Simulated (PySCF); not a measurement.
Working out the ionisation energy of Sn²⁺

Sn²⁺ [Kr] 4d10 5s2 (1S) → Sn³⁺ [Kr] 4d10 5s1 (2S). Calculation: PySCF 2.14, in def2-TZVPPD with the def2 core potential (28 electrons); scalar relativity through the core potential. Frozen: nothing. Energies in hartree (1 hartree = 27.21139 eV):

```csv
part,Sn²⁺ (lower),Sn³⁺ (upper)
UHF,-212.582909,-211.534057
CCSD correlation,-0.294289,-0.232446
(T),-0.006749,-0.003949
```

**Question.** What does Hartree-Fock give?

**Answer.** (-211.534057) − (-212.582909) = 1.048852 hartree = 28.541 eV.

**Question.** What do CCSD and CCSD(T) give?

**Answer.** The CCSD correlation energies differ by 0.061843 hartree = 1.683 eV and the triples by 0.002800 hartree = 0.076 eV, so CCSD gives 30.224 eV and CCSD(T) 30.300 eV.

Measured between the centres of the two terms (NIST): 30.506 eV, so CCSD(T) (valence and next inner shell) is off by -0.206 eV.

What remains against the reference includes basis incompleteness and higher excitations.
